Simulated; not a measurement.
Reactions of C$_{3}$H$_{9}$ClSi (`CC(C)[SiH2]Cl`).

Calculated with an electronic-structure code (gas phase, PBE0-D4/def2-TZVP geometries, no zero-point term in ΔE). CBS: MP2 limit from def2 TZ/QZ plus the TZ coupled-cluster correction, frozen cores. This one scheme is used for every species. DFT in def2-TZVPP. B3LYP here is the variant with VWN-RPA as its local correlation; programs differ in this. Elements past krypton have def2 core potentials. For Ge, In, Zr outer-core shells are correlated without core-valence functions, which leaves a few kJ/mol of doubt a bond. Scalar relativity is left out up to krypton. Each species was taken in one conformer, which may not be the lowest.

| reaction | B3LYP-D4 (kJ/mol) | B2PLYP (kJ/mol) | CCSD/CBS(def2) (kJ/mol) |
| --- | --- | --- | --- |
| `CC(C)[SiH2]Cl` + `CN[SiH2]F` → `CN([SiH2]F)[SiH2]Cl` + `CCC` | -69 | -71 | -70 |
| `CC(C)[SiH2]Cl` + `[NH2][Zr]([Cl])([Cl])[Cl]` → `CC(C)[NH][Zr]([Cl])([Cl])[Cl]` + `[SiH3]Cl` | 45 | 45 | 46 |
| `CC(C)[SiH2]Cl` + `N[SiH](O)O` → `O[SiH](O)N[SiH2]Cl` + `CCC` | -79 | -79 | -77 |
| `CC(C)[SiH2]Cl` + `[NH2][In]([Cl])[Cl]` → `CC(C)[NH][In]([Cl])[Cl]` + `[SiH3]Cl` | 56 | 57 | 56 |
| `CC(C)[SiH2]Cl` + `N[SiH2]N` → `N[SiH2]N[SiH2]Cl` + `CCC` | -79 | -81 | -79 |
| `CC(C)[SiH2]Cl` + `C[SiH](S)Cl` → `C[SiH](Cl)S[SiH2]Cl` + `CCC` | -74 | -72 | -71 |
| `CC(C)[SiH2]Cl` + `[NH2][GeH2][Cl]` → `Cl[SiH2][NH][GeH2][Cl]` + `CCC` | -73 | -76 | -75 |
| `CC(C)[SiH2]Cl` + `C[SiH2]N` → `C[SiH2]N[SiH2]Cl` + `CCC` | -82 | -83 | -81 |

Q: Give the CCSD(T)/CBS values in the same order. (An estimate is asked.)

A: the program gave: -69, 43, -76, 55, -77, -72, -72, -79 kJ/mol.

Largest T1 diagnostic: 0.015, for `[NH2][Zr]([Cl])([Cl])[Cl]`.

Wall times of runs on species here (5 to 16 atoms): PBE0-D4/def2-TZVPP single point (19 runs), 1.1 to 17 s each on 2 to 4 threads, plus one NVIDIA H100 GPU for 6 of the runs; PBE0-D4/def2-TZVP vibrational analysis (14 runs), 13 s to 5.7 min each on 2 to 4 threads, plus one NVIDIA H100 GPU for 2 of the runs. They ran on various AMD EPYC, Arm Neoverse and Intel Xeon processors (where recorded). Some hosts and some GPUs were shared, so the times are rough. The program was a development build.
